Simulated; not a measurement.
Problem. These are the eigenvalues of the occupied orbitals of an atom or ion with whole-number occupations (Ry). All-electron calculation, scalar-relativistic Kohn-Sham, PBEsol, spin-polarised, spherical densities, finite nucleus; Fermi nuclear charge, rms radius of each element as measured or else 0.836 A^(1/3) + 0.57 fm. Program: a radial shooting solver on a logarithmic mesh with Libxc functionals.

1s up: -10822.56
1s down: -10822.53
2s up: -2163.978
2s down: -2163.960
2p up: -1747.487
2p down: -1747.461
3s up: -619.4514
3s down: -619.4306
3p up: -506.1108
3p down: -506.0886
3d up: -421.8654
3d down: -421.8440
4s up: -220.4440
4s down: -220.4113
4p up: -183.1690
4p down: -183.1338
4d up: -150.8257
4d down: -150.7863
4f up: -118.6693
4f down: -118.6295
5s up: -103.2751
5s down: -103.1009
5p up: -89.63102
5p down: -89.44216

Which element is it, and in what charge state? The configuration may be excited. Open shells, if any, are filled with parallel spins first.

Solution. Z = 101, mendelevium, charge +34: Md34+ in [Kr] 4d10 4f14 5s2 5p5. The list shows which subshells hold electrons but not how many an open one holds; the 1s level, -5411.3 hartree, gives Z - s = 104.0 by -(Z - s)^2/2, which with screening and relativity narrows Z to a few neighbours, and the depths of the outer levels then fix element, charge and occupations together.

The run behind this took 0.25 s (wall time) on one thread (processor not recorded).
